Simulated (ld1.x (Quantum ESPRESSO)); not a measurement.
Results of a calculation; reference values are marked as such.
## Hardness and transferability of assorted potentials

Generated with ld1.x 7.5 (TM, RRKJ, ultrasoft, PAW), atompaw 4.2 or ONCVPSP 4.0.1. The cutoff is in Ry: for ld1.x and atompaw files where the sum of valence levels is converged to 10 mRy in a Bessel basis, for ONCV files where the hardest occupied wave has 1 mHa per electron of residual kinetic energy. The error is the largest all-electron minus pseudo excitation energy over each file’s own test configurations (ionisations up to +4, promotions, holes and added fractions of an electron), all of which were solved. The labels leave out finer settings (local radius, basis sizes, second energies), which also bear on the numbers. Spin-polarised tests are not counted. The rows are a selection from randomly drawn settings: files with unsolved tests, undetermined cutoffs or missed reference levels are left out.

A true bound ghost makes a file unfit for plane-wave use even where its test errors are small: the radial tests pick states by their node count and pass the ghost by.

| element | potential | cutoff (Ry) | largest error (meV) | bound ghosts |
| --- | --- | --- | --- | --- |
| Cu | ultrasoft, LDA (PZ), fully relativistic, rc 2.45/2.95/1.70 (spd), local smoothed, core correction yes, reference 3d10 4s1 4p0 | 40 | -342 | none |
| Ga | TM, PBEsol, fully relativistic, rc 1.35/2.00/2.00 (spd), local smoothed, core correction yes, reference 4s2 4p1 | 40 | -177 | d3/2, d5/2 |
| Rh | RRKJ, PBEsol, scalar-relativistic, rc 1.90/3.40/1.82/3.40 (spdf), local s, core correction yes, reference 4d8 5s0 5p1 | 45 | -553 | none |
| Pd | TM, BLYP, fully relativistic, rc 2.35/2.80/1.65 (spd), local p, core correction no, reference 4d10 5s0 5p0 | 60 | -1371 | none |
| Sb | TM, PBE, scalar-relativistic, rc 1.65/2.35/2.50 (spd), local d, core correction yes, reference 5s2 5p3 | 30 | -239 | s, p |
| Po | RRKJ, PBEsol, scalar-relativistic, rc 1.80/1.90 (sp), local s, core correction yes, reference 6s2 6p3.5 | 30 | -174 | d |

Problem. Fill in the row for Al: PAW, LDA (PZ), scalar-relativistic, rc 2.50/2.05 (sp), local smoothed, core correction yes, reference 3s2 3p1.

Solution. cutoff 6 Ry, largest error -25 meV, bound ghosts: none.

Problem. Fill in the row for Sb: RRKJ, BLYP, scalar-relativistic, rc 2.05/1.70/1.90 (spd), local s, core correction yes, reference 5s1.5 5p3.5.

Solution. cutoff 40 Ry, largest error -424 meV, bound ghosts: p, d.

Cost: 8 timed runs behind this took 1.1 to 2.7 s of wall time each (median 1.4 s), on one thread (processor not recorded).
